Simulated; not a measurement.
Computed with an electronic-structure code on PBE0-D4/def2-TZVP structures; ΔE is electronic, products minus reactants. CBS: MP2 limit from def2 TZ/QZ plus the TZ coupled-cluster correction, frozen cores. Functionals use def2-TZVPP. B3LYP here is the variant with VWN-RPA as its local correlation; programs differ in this. One conformer a species, not always the lowest.

Reaction (formal exchange of groups at a B–O bond): `[AlH2][BH]O[SiH3]` + `CO[SiH3]` → `CO[SiH2][BH][AlH2]` + `O[SiH3]`

```json
{"species": "`[AlH2][BH]O[SiH3]`", "B3LYP energy (Eh)": "-635.74701"}
{"species": "`CO[SiH3]`", "B3LYP energy (Eh)": "-406.53801"}
{"species": "`CO[SiH2][BH][AlH2]`", "B3LYP energy (Eh)": "-675.00410"}
{"species": "`O[SiH3]`", "B3LYP energy (Eh)": "-367.22653"}
```

Q: Work out ΔE.

A: ΔE = (-675.00410) + (-367.22653) − (-635.74701) − (-406.53801) = 0.05439 Eh = +1.48 eV. CCSD(T)/CBS gives +1.41 eV.

Largest T1 diagnostic among the species: 0.013.

In def2-TZVPP, CCSD(T) changes the Hartree–Fock value by −0.16 eV (the triples alone add −0.01 eV) and MP2 changes it by −0.10 eV. From PBE to PBE0 (25 % exact exchange), in def2-TZVPP and without D4, ΔE moves by +0.03 eV.

Wall-clock times of runs on species here (6 to 13 atoms): PBE0-D4/def2-TZVPP single point (4 runs), 1 to 3.7 s each on 2 to 4 threads; PBE0-D4/def2-TZVP vibrational analysis (3 runs), 22 to 90 s each on 2 threads. They ran on Arm Neoverse V1 or Intel Xeon 6975P-C (where recorded). Some hosts were shared, so the times are rough. The program was a development build.
